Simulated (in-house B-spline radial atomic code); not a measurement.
Ionisation energies with and without relativity, with size and susceptibility from the Dirac run. Dirac energy differences include first-order Breit, QED and recoil terms. NIST's values go from ground level to ground level; the uncertainty of those that are theory runs from under 0.1 % in few-electron ions to several per cent in heavy many-electron ones. Computed with an all-electron radial atomic-structure program (B-spline basis): non-relativistic Hartree-Fock and Dirac-Hartree-Fock, averages of the configuration (point nuclei without relativity, finite nuclei with it).

For ions that NIST doesn't list, the configuration is carried over from the isoelectronic series.

Some pairs differ by more than the removed electron.

```
ion       configuration  configuration after  ionisation non-relativistic (eV)  ionisation Dirac Breit and QED (eV)  tabulated value (eV)  tabulated kind  radius at density 0.001 (bohr)  diamagnetic susceptibility (10⁻⁶ cm³/mol)
 Ni        [Ar] 3d8 4s2             [Ar] 3d9                             6.115                                6.618              7.639878        measured                           4.435                                    -29.496
 Zn       [Ar] 3d10 4s2        [Ar] 3d10 4s1                                 ?                                    ?                     ?        measured                               ?                                          ?
  I   [Kr] 4d10 5s2 5p5    [Kr] 4d10 5s2 5p4                            10.297                               10.270              10.45124        measured                           4.528                                    -49.108
 Cs            [Xe] 6s1    [Kr] 4d10 5s2 5p6                             3.356                                3.475              3.893906        measured                           4.627                                    -74.134
 La        [Xe] 5d1 6s2             [Xe] 5d2                             3.883                                4.910                5.5769        measured                           5.544                                    -79.984
 Pm        [Xe] 4f5 6s2         [Xe] 4f5 6s1                             4.404                                4.623               5.58187        measured                             5.4                                    -72.918
 Sm        [Xe] 4f6 6s2         [Xe] 4f6 6s1                             4.451                                4.682              5.643722        measured                           5.372                                    -71.359
 Ra            [Rn] 7s2             [Rn] 7s1                                 ?                                    ?                     ?        measured                               ?                                          ?
 Sg   [Rn] 5f14 6d4 7s2    [Rn] 5f14 6d3 7s2                             9.737                                6.300                   7.8  semi-empirical                           4.852                                    -68.612
 Bh   [Rn] 5f14 6d5 7s2    [Rn] 5f14 6d4 7s2                            10.876                                7.173                   7.7  semi-empirical                           4.751                                    -67.403
 Hs   [Rn] 5f14 6d6 7s2    [Rn] 5f14 6d5 7s2                                 ?                                    ?                     ?  semi-empirical                               ?                                          ?
 Cn  [Rn] 5f14 6d10 7s2   [Rn] 5f14 6d10 7s1                             6.240                               11.573                     -               -                           4.299                                    -61.767
```

Problem. Fill in the row of Zn.

Solution. ionisation non-relativistic (eV): 7.635; ionisation Dirac Breit and QED (eV): 7.786; tabulated value (eV): 9.394197; radius at density 0.001 (bohr): 4.313; diamagnetic susceptibility (10⁻⁶ cm³/mol): -27.234.

Problem. Fill in the row of Ra.

Solution. ionisation non-relativistic (eV): 3.907; ionisation Dirac Breit and QED (eV): 4.351; tabulated value (eV): 5.278424; radius at density 0.001 (bohr): 5.572; diamagnetic susceptibility (10⁻⁶ cm³/mol): -92.321.

Problem. Fill in the row of Hs.

Solution. ionisation non-relativistic (eV): 12.027; ionisation Dirac Breit and QED (eV): 8.050; tabulated value (eV): 7.6; radius at density 0.001 (bohr): 4.653; diamagnetic susceptibility (10⁻⁶ cm³/mol): -66.214.

Timing: 48 timed runs behind this took 0.05 to 3.2 s of wall time each (median 0.76 s), on one thread (processor not recorded).
